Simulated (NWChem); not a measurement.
System: CH$_{5}$AlCl$_{2}$O; SMILES of its parts CO.[Cl][AlH][Cl]

Input file for NWChem:

```
start job
memory heap 200 mb stack 900 mb global 1100 mb
geometry units angstroms noautosym nocenter noautoz
  Al    -0.213229     0.237585     0.596067
  H     -0.460467     0.146844     2.148124
  Cl     0.425948     2.103244    -0.249285
  Cl    -1.452175    -0.945556    -0.675214
  C      1.774063    -1.954419    -0.094490
  O      1.529441    -0.587058     0.247530
  H      1.331141    -2.196726    -1.070465
  H      1.300096    -2.567986     0.680528
  H      2.856309    -2.140258    -0.091908
  H      2.016437     0.033737    -0.318557
end
basis spherical
  Al library cc-pvtz
  H library cc-pvtz
  Cl library cc-pvtz
  C library cc-pvtz
  O library cc-pvtz
end
dft
  xc pbe0
  iterations 150
  semidirect filesize 400000000
end
property
  efieldgrad
end
task dft property
```

All runs use the structure optimised with PBE0/def2-SVP.

Vzz is the largest principal value of the second derivative of the potential at the nucleus (NWChem prints the opposite sign); η is the asymmetry. Non-relativistic.

Atoms are numbered as in the input.

Predict the main results of this run. (PBE0/cc-pVTZ.) Quantities: Vzz Al1 (a.u.); η Al1; Vzz Cl3 (a.u.); η Cl3; Vzz Cl4 (a.u.); η Cl4; Vzz O6 (a.u.); η O6.


```json
{
 "Vzz Al1 (a.u.)": "0.586",
 "η Al1": "0.96",
 "Vzz Cl3 (a.u.)": "1.122",
 "η Cl3": "0.27",
 "Vzz Cl4 (a.u.)": "1.155",
 "η Cl4": "0.17",
 "Vzz O6 (a.u.)": "-1.749",
 "η O6": "0.70"
}
```
